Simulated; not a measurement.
A set of 12 reactions (ligand exchange), with CCSD(T)/CBS values in kJ/mol:

```csv
reaction,ΔE
`C[SiH](N)[SeH]` + PH₃ → `P[SeH]` + `C[SiH2]N`,60.3
`FC#[C][GeH2][SiH3]` + `O[Si]Br` → `[SiH3]O[Si]Br` + `FC#[C][GeH3]`,-80.4
`[CH3][GeH2][B](O)O` + `O=C/C=C\O` → `O[B-]1(O)OC=CC=[O+]1` + `[CH3][GeH3]`,-103.9
`[CH3][AlH][Te][SiH3]` + `C[NH][AlH][OH]` → `C[NH][AlH][O][SiH3]` + `[CH3][AlH][TeH]`,-47.9
`N[Si](N)(O)[SiH3]` + `CSS` → `CSS[SiH3]` + `N[SiH](N)O`,-68.8
`C[Si](C)(C)OBF` + `BO` → `BOBF` + `C[Si](C)(C)O`,35.8
`[OH][GeH2][SnH3]` + `N[SiH](O)F` → `[OH][GeH2][NH][SiH](O)F` + `[SnH4]`,4.1
`C=[C]([SiH3])[GeH3]` + `[OH][Ge][OH]` → `[OH][Ge][O][SiH3]` + `C=[CH][GeH3]`,-101.0
`[SiH3]OC[SiH2]Cl` + `C=CCN` → `C=CCN[SiH2]Cl` + `CO[SiH3]`,-85.0
`C/C(O)=[N]\[SbH2]` + HI → `[SbH2][I]` + `CC(=N)O`,-111.1
`B[CH2][GaH2]` + `CC(=O)O` → `BOC(C)=O` + `[CH3][GaH2]`,-69.7
`COB(F)[CH2][AlH2]` + H₂Se → `[AlH2][SeH]` + `COB(C)F`,-112.0
```

Calculated with an electronic-structure code (gas phase, PBE0-D4/def2-TZVP geometries, no zero-point term in ΔE). CCSD(T)/CBS adds triple-zeta CCSD(T) − MP2 to the extrapolated MP2 energy (def2 sets, frozen cores). This one scheme is used for every species. Double bonds are as drawn, so ΔE can hold a change between cis and trans. DFT in def2-TZVPP. B3LYP here is the variant with VWN-RPA as its local correlation; programs differ in this. def2 core potentials past Kr. For Br, Ga, Ge, I, Sb, Se, Sn, Te outer-core shells are correlated without core-valence functions, which leaves a few kJ/mol of doubt a bond. Scalar relativity is left out up to krypton. Each species was taken in one conformer, which may not be the lowest.

Question: Give the mean, mean absolute and largest difference (level minus CCSD(T)/CBS, kJ/mol) for: r2SCAN-D4, PBE0-D4, B3LYP-D4, ωB97X-V, ωB97M-V, r2SCAN, PBE0, SCS-MP2/def2-TZVPP, CCSD/def2-TZVPP, CCSD(T)/def2-TZVPP, MP2/def2-QZVPP, SCS-MP2/def2-QZVPP, HF/CBS(def2), MP2/CBS(def2). (An estimate is asked.)

Answer: The calculation gave: 
```csv
level,mean,mean absolute,largest
r2SCAN-D4,1.0,2.4,6.3
PBE0-D4,4.4,5.6,15.1
B3LYP-D4,-0.4,2.7,-6.5
ωB97X-V,-0.6,3.1,-6.5
ωB97M-V,-0.9,2.1,-7.8
r2SCAN,0.7,2.5,6.5
PBE0,3.8,6.6,16.6
SCS-MP2/def2-TZVPP,-3.7,5.4,-10.6
CCSD/def2-TZVPP,-2.3,4.4,-10.9
CCSD(T)/def2-TZVPP,-0.6,3.8,11.8
MP2/def2-QZVPP,-1.3,3.0,-9.8
SCS-MP2/def2-QZVPP,-3.7,4.1,-10.7
HF/CBS(def2),-15.7,15.7,-32.6
MP2/CBS(def2),-0.8,3.3,-10.8
```

The largest T1 diagnostic in the set is 0.018, for `O=C/C=C\O` (customary mark 0.02).

CCSD(T)/CBS is a level of theory with its own doubt, and the functionals carry their triple-zeta basis error, so these figures describe this set and don't rank the functionals.

Wall-clock times of runs on species here (2 to 17 atoms): PBE0-D4/def2-TZVPP single point (48 runs), 0.35 to 17 s each on 2 to 4 threads, plus one NVIDIA H100 GPU for 5 of the runs; wB97X-V/def2-TZVPP single point (48 runs), 0.9 to 21 s each on 2 to 4 threads, plus one NVIDIA H100 GPU for 5 of the runs; MP2/def2-QZVPP single point (42 runs), 3.1 to 44 s each on 2 to 4 threads, plus one NVIDIA H100 GPU for 6 of the runs; PBE0-D4/def2-TZVP vibrational analysis (37 runs), 3.6 s to 9.3 min each on 2 to 4 threads, plus one NVIDIA H100 GPU for one of the runs. They ran on various AMD EPYC, Arm Neoverse and Intel Xeon processors (where recorded). Some hosts and some GPUs were shared, and the program was a development build.
